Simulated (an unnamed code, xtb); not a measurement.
# C2H5BOS: 3 structures ranked

3 gas-phase structures of C2H5BOS, from a drawn sample of its isomers (lower ones may exist). Each was relaxed with GFN2-xTB:

A. `B[C@@H]1O[C@@H]1S`, a singlet
B. `B[C@@]1(S)CO1`, a singlet
C. `B[C@@H]1O[C@H]1S`, a singlet

Task: Which do you expect lowest at r2SCAN-D4/def2-SVP, and how would the others follow?

Result: Calculated order at r2SCAN-D4/def2-SVP: A (0.0), C (0.7), B (0.9) kcal/mol. Less than 1 kcal/mol parts A and C; C and B, so the order within those pairs means little.

Energies above the lowest of each column, in kcal/mol; the last columns are at B3LYP-D3(BJ)/def2-SVP geometries:

| structure | GFN2-xTB | HF/STO-3G | r2SCAN-D4/def2-SVP | B3LYP-D3(BJ)/def2-SVP | CCSD(T)/def2-SVP + ΔMP2/def2-TZVPP |
| --- | --- | --- | --- | --- | --- |
| A | 0.0 | 0.0 | 0.0 | 0.1 | 0.7 |
| C | 0.2 | 0.1 | 0.7 | 0.4 | 0.7 |
| B | 0.2 | 1.2 | 0.9 | 0.0 | 0.0 |

CCSD(T)/def2-SVP + ΔMP2/def2-TZVPP has A and B and C within 1 kcal/mol of each other at the bottom, and every level picks one of them. CCSD(T)/def2-SVP + ΔMP2/def2-TZVPP orders those it was run on as B (0.0), A (0.7), C (0.7) kcal/mol. Less than 1 kcal/mol parts B and A; A and C, so the order within those pairs means little. Flexible structures stand in one conformer each, not always the lowest. ΔMP2 is the change of the MP2 energy from the smaller to the larger basis.

Programs: unnamed code, xtb 6.7.1.

Wall-clock times with 10 atoms in the input: unnamed code (18 runs), 0.14 to 97 s each. They ran on 2 threads of Arm Neoverse V2. The times give a sense of scale. The hosts were shared, and the unnamed code was a development build.
